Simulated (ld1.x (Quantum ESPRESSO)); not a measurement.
**How hard is this technetium TM potential?**

```
Element                 : Tc (Z = 43)
Generator               : ld1.x (Quantum ESPRESSO) 7.5
Type                    : norm-conserving Troullier–Martins (Kleinman–Bylander form)
Functional              : LDA (PZ)
Relativity              : scalar-relativistic
Frozen core             : [Kr]
Valence charge          : 7
Reference configuration : 4d5 5s2 5p0
Partial waves           : 5s (bound): rc 2.65 bohr; 5p (bound, empty): rc 3.15 bohr; 4d (bound): rc 2.05 bohr
Local potential         : all-electron potential smoothed inside 1.55 bohr (lloc = -2)
Core correction         : Bessel-smoothed model core inside 0.95 bohr
```

The pseudo-atom Hamiltonian at the reference potential is diagonalised in spherical Bessel functions j_l(qr) that vanish at 20 bohr, with q² up to the cutoff. All-electron valence levels (Ry): 5s -0.3871, 5p -0.1121, 4d -0.5006.

**Question.** How do the lowest levels (Ry) of each channel move with the cutoff, and are there ghosts?

**Answer.**

| cutoff (Ry) | s #1 | s #2 | p #1 | d #1 | d #2 | f #1 | f #2 | Σ f·Δε (mRy) |
| --- | --- | --- | --- | --- | --- | --- | --- | --- |
| 8 | -1.1173 | -0.3822 | -0.1120 | -0.0309 | 0.0726 | 0.1101 | 0.2305 | 2358.8 |
| 15 | -2.0976 | -0.3866 | -0.1121 | -0.2338 | 0.0623 | 0.1101 | 0.2304 | 1335.1 |
| 21 | -2.2250 | -0.3870 | -0.1121 | -0.3983 | 0.0597 | 0.1101 | 0.2304 | 512.1 |
| 35 | -2.2301 | -0.3871 | -0.1121 | -0.4947 | 0.0587 | 0.1101 | 0.2304 | 29.6 |
| 45 | -2.2307 | -0.3871 | -0.1121 | -0.5004 | 0.0586 | 0.1101 | 0.2304 | 1.5 |
| 60 | -2.2309 | -0.3871 | -0.1121 | -0.5006 | 0.0586 | 0.1101 | 0.2304 | 0.4 |
| 400 | -2.2309 | -0.3871 | -0.1121 | -0.5007 | 0.0586 | 0.1101 | 0.2304 | 0.0 |

Result: ghost state, extra bound levels that the all-electron valence spectrum of the same l lacks: s at -30.4 eV (a true bound ghost makes a file unfit for plane-wave use); 10 mRy is reached at 40 Ry and 1 mRy at 50 Ry.

Time and hardware: the run behind this took 2.3 s of wall time on one thread (processor not recorded).
